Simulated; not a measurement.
Bond length: PBE against PBE0 for 12 species with Ge–O bonds (Å; each level at its own relaxed geometries; where no basis is named, def2-TZVP; DFT functionals carry a dispersion term only where D3 is named).

```tsv
species	quantity	PBE
Ge2H4O2, bonds 3 Ge–H, 3 Ge–O, 1 H–O (Cs), singlet	mean Ge–O bond	1.812
Ge2H6O2 (SMILES [OH][GeH2][GeH2][OH]), singlet	mean Ge–O bond	1.818
[GeH3O3]+, singlet	mean Ge–O bond	1.721
Ge(CH3)(OH)3, singlet	mean Ge–O bond	1.800
Ge2H2O2, bonds 2 Ge–H, 4 Ge–O (C2v), singlet	mean Ge–O bond	1.838
GeOCl2, singlet	mean Ge–O bond	1.645
GeCl3(OH), singlet	mean Ge–O bond	1.773
GeCl2(OH)2, singlet	mean Ge–O bond	1.767
GeF2(OH)2, singlet	mean Ge–O bond	1.758
GeH2(OH)2, singlet	mean Ge–O bond	1.800
GeCl(OH)3, singlet	mean Ge–O bond	1.773
GeH(OH)3, singlet	mean Ge–O bond	1.792
```

Task: Predict the sign and size of the difference between PBE and PBE0 for these rows.

Result: Over these rows PBE lies above PBE0 in 12 and below it in 0. Mean signed difference +0.026 Å (median +0.026), mean absolute 0.026 Å. Range: +0.022 (GeOCl2, singlet) to +0.028 (Ge2H2O2, bonds 2 Ge–H, 4 Ge–O (C2v), singlet); nearest: GeOCl2, singlet.

| species | quantity | PBE | PBE0 | PBE − PBE0 |
|---|---|---|---|---|
| Ge2H4O2, bonds 3 Ge–H, 3 Ge–O, 1 H–O (Cs), singlet | mean Ge–O bond | 1.812 | 1.785 | +0.027 |
| Ge2H6O2 (SMILES [OH][GeH2][GeH2][OH]), singlet | mean Ge–O bond | 1.818 | 1.792 | +0.026 |
| [GeH3O3]+, singlet | mean Ge–O bond | 1.721 | 1.694 | +0.027 |
| Ge(CH3)(OH)3, singlet | mean Ge–O bond | 1.800 | 1.774 | +0.026 |
| Ge2H2O2, bonds 2 Ge–H, 4 Ge–O (C2v), singlet | mean Ge–O bond | 1.838 | 1.810 | +0.028 |
| GeOCl2, singlet | mean Ge–O bond | 1.645 | 1.623 | +0.022 |
| GeCl3(OH), singlet | mean Ge–O bond | 1.773 | 1.747 | +0.026 |
| GeCl2(OH)2, singlet | mean Ge–O bond | 1.767 | 1.742 | +0.025 |
| GeF2(OH)2, singlet | mean Ge–O bond | 1.758 | 1.732 | +0.025 |
| GeH2(OH)2, singlet | mean Ge–O bond | 1.800 | 1.776 | +0.025 |
| GeCl(OH)3, singlet | mean Ge–O bond | 1.773 | 1.747 | +0.026 |
| GeH(OH)3, singlet | mean Ge–O bond | 1.792 | 1.766 | +0.026 |

PBE0 is itself an approximate functional, so these are differences between two approximations. How the rows were picked: each rests on the lowest structure that PBE0 found for a species, here main-group singlets alone whose bonds of this kind lie within 0.06 Å of each other, and only if it has the bonds drawn (isomer and cluster sets apart). 15 such values of this class stand on points that pass the checks (modes over 15 cm⁻¹, clear bonding, no singlet with degenerate open orbitals and, where defined, T1 under 0.022 for singlets or 0.03 for open shells and <S²> within 0.1 of the pure value); species with a large T1 in CCSD(T) are not taken. For 14 of them PBE reaches like points (same bonds, angles within 12°, torsions within 30°, angle sums at three-coordinate atoms within 8°) that pass too; the other 1 are left out, so the spread may be understated. These 12, one a species, are a random draw from those not tabulated elsewhere. Differences are taken before rounding.
